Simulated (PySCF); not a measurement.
Al(F)2(OH)(SH2) (AlF2H3OS), SMILES S.[OH][Al]([F])[F] (of its parts, which are bonded in the computed structure), neutral, multiplicity 1.

Geometry: PBE0-D3(BJ)/def2-SVP. The structure was generated by enumeration; whether it is a known compound was not checked. Other conformers were not sampled.

Two levels are set side by side: PBE/def2-TZVP (PySCF) and ωB97X/def2-TZVP (PySCF). Same geometry, gas phase. Differences are taken from unrounded values.

```json
[
 {"quantity": "orbital gap (eV)", "ωB97X": "12.99", "PBE": "5.39", "PBE minus ωB97X": "-7.60"},
 {"quantity": "highest occupied level (eV)", "ωB97X": "-11.50", "PBE": "-7.17", "PBE minus ωB97X": "4.33"},
 {"quantity": "lowest empty level (eV)", "ωB97X": "1.48", "PBE": "-1.79", "PBE minus ωB97X": "-3.27"},
 {"quantity": "dipole moment (D)", "ωB97X": "3.62", "PBE": "3.63", "PBE minus ωB97X": "0.01"},
 {"quantity": "mean polarisability (bohr³)", "ωB97X": "42.9", "PBE": "46.0", "PBE minus ωB97X": "3.1"}
]
```

PBE's occupied levels lie high since its potential decays too fast outside the molecule; exact exchange lowers them and widens the gap. Loosely held outer electrons make PBE densities more polarisable. Differences between two approximate levels are no errors against the true value.

Rough cost on one machine, each run with all the roots and properties that it gave: ωB97X against PBE within a factor of 2.
